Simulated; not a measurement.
Task: These are the eigenvalues of the occupied orbitals of an atom or ion with whole-number occupations (hartree). Method: scalar-relativistic Kohn-Sham, PBE, spin-polarised, spherical densities, finite nucleus; Fermi nuclear charge, rms radius of each element as measured or else 0.836 A^(1/3) + 0.57 fm; computed with a radial shooting solver on a logarithmic mesh with Libxc functionals.

1s down: -4854.113
1s up: -4854.113
2s up: -927.4094
2s down: -927.4086
2p up: -755.9218
2p down: -755.9210
3s up: -238.9095
3s down: -238.8815
3p up: -191.8801
3p down: -191.8505
3d up: -154.2570
3d down: -154.2337
4s up: -63.49807
4s down: -63.48030
4p up: -48.16110
4p down: -48.14649
4d up: -33.84510
4d down: -33.82877
4f up: -19.09851
4f down: -19.07194
5s up: -15.25270
5s down: -15.16575
5p up: -10.39947
5p down: -10.28676
5d up: -5.58999
5d down: -5.45593
6s up: -3.07167
6s down: -2.94938
6p up: -1.89432
6p down: -1.80572
5f up: -1.22193
5f down: -1.09009

Which element is it, and in what charge state? The configuration may be excited. Open shells, if any, are filled with parallel spins first.

Result: Z = 97, berkelium, charge +3: Bk3+ in [Rn] 5f8. The list shows which subshells hold electrons but not how many an open one holds; the 1s level, -4854.1 hartree, gives Z - s = 98.5 by -(Z - s)^2/2, which with screening and relativity narrows Z to a few neighbours, and the depths of the outer levels then fix element, charge and occupations together.

Time and hardware: the calculation behind this needed 0.32 s (wall time) on one thread (processor not recorded).
